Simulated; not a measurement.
Results of a calculation; reference values are marked as such.
All-electron atom: Ac LXXV in [Ne] 3s2 3p3. Code: a radial shooting solver on a logarithmic mesh with Libxc functionals. Model: scalar-relativistic Kohn-Sham, SCAN, spin-polarised, spherical densities, finite nucleus; open shells are filled with parallel spins first (spin-orbit coupling, left out, can overturn this in heavy ions); meta-GGA in the generalised Kohn-Sham scheme; Fermi nuclear charge, rms radius 5.6697 fm.

Normalised radial functions P(r) = r R(r), r in bohr:

r,3s down
0.0007009,0.4359
0.000863,0.5022
0.001071,0.5790
0.001329,0.6634
0.00165,0.7545
0.002031,0.8464
0.002521,0.9424
0.003129,1.0330
0.003883,1.1093
0.004781,1.1575
0.005934,1.1655
0.007364,1.1105
0.009067,0.9770
0.01125,0.7336
0.01397,0.3696
0.01733,-0.1118
0.02134,-0.6537
0.02649,-1.2202
0.03287,-1.6611
0.0408,-1.8043
0.05023,-1.5077
0.06234,-0.6769
0.07737,0.5732
0.09603,1.9012
0.1182,2.7987
0.1467,2.9703
0.1821,2.3730
0.2242,1.4532
0.2783,0.6336
0.3454,0.1880
0.4286,0.0350

3s down: eigenvalue -10498.6 eV, 2 radial nodes at r = 0.0166, 0.0705 bohr, <r> = 0.145 bohr, 90 % of the charge inside 0.212 bohr.

Empty levels of this run are not shown, since the potential may be unsettled where no density lies.

Cost: the run behind this needed 0.11 s of wall time on one thread (processor not recorded).
